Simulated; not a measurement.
CHNOSi, SMILES `[C-]#[N+][Si]O` (lower singlet) (charge 0, multiplicity 1). This singlet lies 2.52 eV below the relaxed triplet at the level frozen-core CCSD(T)/cc-pVTZ // PBE0-D3(BJ)/def2-TZVP.

Cartesian coordinates (Å):
SMILES: [N+](#[C-])[Si]O
```xyz
5

C      2.1071    -0.5369     0.1126
N      1.0739     0.0088    -0.0214
Si    -0.2703     1.1470    -0.3151
O     -1.5300     0.1488    -0.0145
H     -1.3808    -0.7677     0.2384
```
Charge 0, spin multiplicity 1.

Frozen-core energies in 6-31g from the program at a geometry from PBE0-D3(BJ)/def2-TZVP; the HF reference has <S^2> = 0.00 and the T1 diagnostic is 0.020.

| level | energy (Ha) | difference from CCSDT(Q) (mHa) |
|---|---|---|
| HF | -456.58382 | 376.33 |
| MP2 | -456.93213 | 28.02 |
| CCSD | -456.94556 | 14.60 |
| CCSD(T) | -456.95812 | 2.03 |
| CCSDT | -456.95879 | 1.36 |
| CCSDT(Q) | -456.96015 | 0.00 |
